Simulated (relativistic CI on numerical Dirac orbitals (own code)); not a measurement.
## Lr⁴⁺: sensitivity of the levels to the model

Base calculation: Dirac-Coulomb-Breit CI, orbitals from a KLI potential per configuration, model QED (radiative potential, 1s self-energy scaled to tabulated hydrogen-like ionisation energies), valence Slater integrals scaled by 0.85, P86 correlation energy added to each configuration.

Configurations in the expansion (outside the closed core [Xe] 4f14 5d10 6s2): 5f13 6p6, 5f12 6p6 6d, 5f14 6p5, 5f12 6p6 7s, 5f13 6p5 6d, 5f12 6p6 5g, 5f12 6p6 7p, 5f13 6p5 6f, 5f13 6p5 7s, 5f12 6p6 8s, 5f12 6p6 7d, 5f12 6p6 6f, 5f12 6p6 8d, 5f12 6p6 6g. Double excitations out of closed p, d and f shells are left out; levels of such configurations are missing from the list, as are those of other unlisted configurations, and high levels can miss mixing partners.

Variants: (1) no correlation estimate; (2) self-excluded LDA correlation estimate; (3) QED terms removed. Shifts of the energy above 5f13 6p6 2F°_7/2, in cm⁻¹, for the lowest level and the first level of each name with at least 55 % of one term (blank where a level changes its place among those of its configuration and J or its character, or is not in the variant):

| Level | Base | Δ(1) | Δ(2) | Δ(3) |
| --- | --- | --- | --- | --- |
| 5f13 6p6 2F°_7/2 | 0.0 | 0.0 | 0.0 | 0.0 |
| 5f13 6p6 2F°_5/2 | 20558.6 | -4.2 | +0.6 | -73.3 |
| 5f14 6p5 2P°_3/2 | 120072.4 | +1158.8 | -279.7 | +452.0 |
| 5f12 6p6 6d 4F_9/2 | 125559.4 | -4494.1 | -374.0 | -246.8 |
| 5f12 6p6 6d 4G_11/2 | 131759.6 | -4497.5 | -374.5 | -248.4 |
| 5f12 6p6 6d 4K_17/2 | 138995.2 | -4490.3 | -373.7 | -273.2 |
| 5f12 6p6 6d 2D_3/2 | 142616.4 | -4491.4 | -373.5 | -257.3 |
| 5f12 6p6 6d 4I_15/2 | 144193.4 | -4487.6 | -374.7 | -271.9 |
| 5f12 6p6 6d 4K_13/2 | 150748.8 | -4503.8 | -373.8 | -315.1 |
| 5f12 6p6 7s 4H_13/2 | 156603.6 | -7565.0 | -478.6 | -680.4 |
| 5f12 6p6 6d 4K_15/2 | 160117.8 | -4490.0 | -373.8 | -345.0 |
| 5f12 6p6 6d 4D_1/2 | 161727.7 | -4512.1 | -373.1 | -314.9 |
| 5f12 6p6 6d 4I_13/2 | 164651.1 | -4505.5 | -375.3 | -345.7 |

At this charge configurations can still be misplaced by up to about 7 % of their energy. Levels and lines within the n = 5 or 6 shells can be off by up to 10 % or somewhat more, and those that change n by about 2 %, since core polarisation is missing. Levels that differ in their count of f electrons can be misplaced by several ten thousand cm⁻¹, since the correlation energy of f electrons is missing or only estimated; rates across such gaps can be off by orders of magnitude.

Ionisation energy from the two ground configurations alone: base 60.6 eV; no correlation estimate 58.97 eV; self-excluded LDA correlation estimate 60.89 eV; QED terms removed 60.56 eV. The NIST ASD value (theoretical) is 56 eV. The gap of more than 2 % comes from missing correlation, or from a tabulated value that is itself an estimate.

LS names give the leading component of a level, which can be under half, so a name can repeat, a term be missing and a line seem to break the LS rules.

Time and hardware: 4 timed runs behind this took 3.2 to 3.6 s of wall time each, on one thread of Arm Neoverse N1. The hosts were shared with other jobs, which can slow a run.
